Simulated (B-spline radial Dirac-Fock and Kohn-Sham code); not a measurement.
## Core and valence levels of No⁸⁶⁺

System: No⁸⁶⁺ in the configuration [Ne] 3s2 3p4; nuclear rms radius 5.8989 fm (A = 259).

Model: Dirac-Fock energy differences between relaxed states, corrected for Breit and QED terms. Program: a radial finite-basis atomic code. Electron correlation is not included. Energies are counted from the vacuum level. Subshells whose hole state is unreliable or did not converge are left out.

All terms are in eV, carry their sign (relaxation lowers the binding energy) and add up to the binding energy; ⟨r⟩ is the mean radius of the orbital in the initial state.

| subshell | −ε (Koopmans) | relaxation | Gaunt | retardation | self-energy | vacuum polarisation | binding energy | ⟨r⟩ (bohr) |
| --- | --- | --- | --- | --- | --- | --- | --- | --- |
| K (1s) | 158979.0 | -42.66 | -757.04 | 71.33 | -528.81 | 155.55 | 157877.4 | 0.012 |
| L1 (2s) | 37710.7 | -8.46 | -95.89 | 7.40 | -95.48 | 27.58 | 37545.9 | 0.047 |
| L2 (2p1/2) | 36829.9 | -12.06 | -156.12 | 10.61 | -14.76 | 4.90 | 36662.4 | 0.038 |
| M1 (3s) | 14937.5 | -0.97 | -24.82 | 2.69 | -25.38 | 7.40 | 14896.4 | 0.118 |
| M2,3 (3p) | 13415.7 | -0.98 | -28.50 | 5.72 | -4.02 | 0.40 | 13388.3 | 0.127 |

For the deepest level, K (1s), the Breit terms make up -0.434 % of the binding energy, QED -0.236 % and orbital relaxation -0.027 %.

Going to the tabulated ground configuration of the next ion removes an electron from M2,3 (3p), computed at 13388.3 eV. NIST lists 12800 ± 240 eV as the ionisation energy of this species (theoretical), -588.29 eV from the computed value. Where a p, d or f shell is open in either ion the computed value averages over both j values and all terms, while the table refers to the lowest levels; that difference holds spin-orbit splitting (largest in heavy or highly charged ions), term energies where several electrons share open shells, and correlation, and it can reach 10 % or more.
